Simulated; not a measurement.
Problem. Species: Es37+. Configuration: [Kr] 4d10 4f14 5s2 (the NIST ground configuration). Calculated with a radial shooting solver on a logarithmic mesh with Libxc functionals: Dirac Kohn-Sham, relativistic LDA (MacDonald-Vosko exchange, VWN5 correlation), spin-unpolarised, spherical densities, finite nucleus; Fermi nuclear charge, rms radius 5.85 fm (estimated from 0.836 A^(1/3) + 0.57 fm). Some entries of the table are withheld. Estimate them.

orbital,occ.,eigenvalue (eV),<r^2> (bohr^2)
1s1/2,2,-138706.6,(1)
2s1/2,2,-27675.09,0.003105
2p1/2,2,(2),(3)
2p3/2,4,(4),(5)
3s1/2,2,-8038.973,(6)
3p1/2,2,-7651.389,0.01783
3p3/2,4,-6361.962,0.02379
3d3/2,4,-5752.624,0.01762
3d5/2,6,-5500.310,0.01918
4s1/2,2,-2973.285,0.08993
4p1/2,2,-2792.342,0.08838
4p3/2,4,-2433.621,0.1124
4d3/2,4,(7),0.1081
4d5/2,6,(8),0.1151
4f5/2,6,-1703.996,0.1006
4f7/2,8,-1685.117,0.1036
5s1/2,2,-1471.250,0.3156

Solution. 
(1) 1s1/2 <r^2> (bohr^2): 0.0002138
(2) 2p1/2 eigenvalue (eV): -26842.85
(3) 2p1/2 <r^2> (bohr^2): 0.002098
(4) 2p3/2 eigenvalue (eV): -21383.27
(5) 2p3/2 <r^2> (bohr^2): 0.003250
(6) 3s1/2 <r^2> (bohr^2): 0.02006
(7) 4d3/2 eigenvalue (eV): -2147.132
(8) 4d5/2 eigenvalue (eV): -2081.323

The run behind this took 0.13 s of wall time on one thread (processor not recorded).
